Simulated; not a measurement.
Dipole-allowed excitations along the series with 80 electrons in [Hg]. Calculated with a radial shooting solver on a logarithmic mesh with Libxc functionals: scalar-relativistic Kohn-Sham, LDA (Slater exchange, VWN5 correlation), spin-unpolarised, spherical densities, finite nucleus; Fermi nuclear charge, rms radius of each element as measured or else 0.836 A^(1/3) + 0.57 fm. Time-dependent linear response with the Hartree and adiabatic LDA kernel, continuum included through the Sternheimer equations, no spin-orbit coupling, so fine structure and intercombination lines are absent. Lines are the poles of the dipole polarisability below minus the highest occupied eigenvalue, found on a grid refined at the orbital gaps; the lowest seven at most are given, and weak or close lines can be missed. The first line takes the name of the lowest orbital gap if no other gap lies below it; otherwise a line is named after a gap within 0.6 % of it, if that gap stands alone.

species  -e(HOMO) (eV)  lowest orbital gap (eV)  first line (eV)     f  strongest line (eV)  its f  static alpha (bohr^3)
Ra8+            121.64             6s-6p 23.629   26.433 (6s-6p)  1.78            the first   1.78                  3.126
Ac9+            141.24             6s-6p 26.069   29.045 (6s-6p)  1.81  104.34 (unassigned)   8.86                  2.645
Th10+           161.90             6s-6p 28.595   31.735 (6s-6p)  1.83  111.14 (unassigned)   8.17                  2.261

Time and hardware: 3 timed runs behind this took 11 to 16 s of wall time each, on one thread (processor not recorded).
